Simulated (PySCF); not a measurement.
By single points with TPSSh-D3(BJ)/def2-TZVP it is the lowest of the spin states computed. This state lies 0.07 eV below the relaxed state of multiplicity 3. The geometry has C3v symmetry (within 0.05 Å) and had no frequency check at the DFT level, so a distortion to lower symmetry isn't ruled out.

# FeH12N4O (charge +2), multiplicity 5 (charge 2, multiplicity 5)

Computed with TPSSh-D3(BJ)/def2-TZVP // r2SCAN-D4/def2-SVP in PySCF.

```yaml
highest_occupied_spin_orbital: -16.10 eV
charge on the central atom (Mulliken): 0.65 e
charge on the central atom (meta-Löwdin): 1.34 e
spin population on the central atom (Mulliken): 3.07
total_energy: -1564.8381 Ha
cost: about 24 core-minutes (a rough figure)
```

```xyz
18

Fe     0.0023     0.3073     0.2667
O      0.0109     1.5211     1.3199
N      1.8120    -0.3597     1.0758
H      1.7940    -1.3013     1.4891
H      2.6121    -0.3564     0.4295
H      2.0672     0.2784     1.8409
N      0.0048     1.7044    -1.2897
H      0.8159     1.6654    -1.9208
H     -0.8223     1.6859    -1.9007
H      0.0210     2.6425    -0.8684
N     -1.8104    -0.3420     1.0835
H     -2.6095    -0.3567     0.4362
H     -1.7899    -1.2735     1.5190
H     -2.0682     0.3126     1.8336
N     -0.0084    -1.2913    -1.1199
H     -0.8188    -1.2989    -1.7536
H      0.8040    -1.3117    -1.7507
H     -0.0166    -2.2261    -0.6904
```
Charge +2, spin multiplicity 5.
